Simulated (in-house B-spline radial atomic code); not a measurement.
Radial electron density of Hs LXXIX (Hs78+), [Ar] 3d10 4s2. Level of theory: scalar-relativistic (X2C) OLYP, spin-polarised, spherical fractional occupations, Fermi nucleus of rms radius 5.96664 fm; calculated with an all-electron radial atomic-structure program (B-spline basis).

One-electron X2C: radii and densities carry no picture-change correction, so inner-shell <1/r> comes out high (for 1s by about 2 % at Z = 33, 5 % at 54, 10 % at 75, 30 % at 118) and <r> low.

Columns: r (bohr), 4πr²n(r) (electrons per bohr), bar.

```
0.000185     19.3 ####
0.000221     23.5 #####
0.000264    28.36 ######
0.000315    33.91 #######
0.000377    40.41 ########
 0.00045    47.75 ##########
0.000537    56.08 ###########
0.000641    65.52 #############
0.000766    76.15 ###############
0.000915     87.9 ##################
 0.00109    100.5 ####################
  0.0013    114.1 #######################
 0.00156    128.8 ##########################
 0.00186    143.1 #############################
 0.00222    157.1 ################################
 0.00265    169.7 ##################################
 0.00317    180.1 ####################################
 0.00378    186.9 ######################################
 0.00452    189.4 ######################################
 0.00539    186.8 ######################################
 0.00644    178.9 ####################################
 0.00769      167 ##################################
 0.00919    153.4 ###############################
   0.011    141.9 #############################
  0.0131    137.2 ############################
  0.0156    142.6 #############################
  0.0187    159.7 ################################
  0.0223    183.9 #####################################
  0.0266    206.6 ##########################################
  0.0318    217.1 ############################################
   0.038    208.1 ##########################################
  0.0454    183.8 #####################################
  0.0542    160.5 #################################
  0.0647    155.4 ###############################
  0.0773    170.8 ###################################
  0.0923    186.8 ######################################
    0.11    177.6 ####################################
   0.132    135.5 ###########################
   0.157    84.85 #################
   0.188    45.29 #########
   0.224    23.96 #####
   0.268    11.69 ##
    0.32     4.39 #
   0.382    1.054 
   0.456   0.1423 
   0.544 0.009934 
    0.65 0.0003014 
   0.776 3.498e-06
```

On this grid the curve has 3 maxima, near 0.00452, 0.0318, 0.0923 bohr.

The 3d down radial function P(r) = rR(r), positive near the nucleus:

| r (bohr) | P |
| --- | --- |
| 0.00265 | 0.003535 |
| 0.00378 | 0.008517 |
| 0.00539 | 0.02048 |
| 0.00769 | 0.04882 |
| 0.011 | 0.1147 |
| 0.0156 | 0.255 |
| 0.0223 | 0.5457 |
| 0.0318 | 1.069 |
| 0.0454 | 1.859 |
| 0.0647 | 2.718 |
| 0.0923 | 3.129 |
| 0.132 | 2.567 |
| 0.188 | 1.318 |
| 0.268 | 0.3464 |
| 0.382 | 0.03513 |

Run time: the calculation behind this took 0.15 s on one thread (processor not recorded).
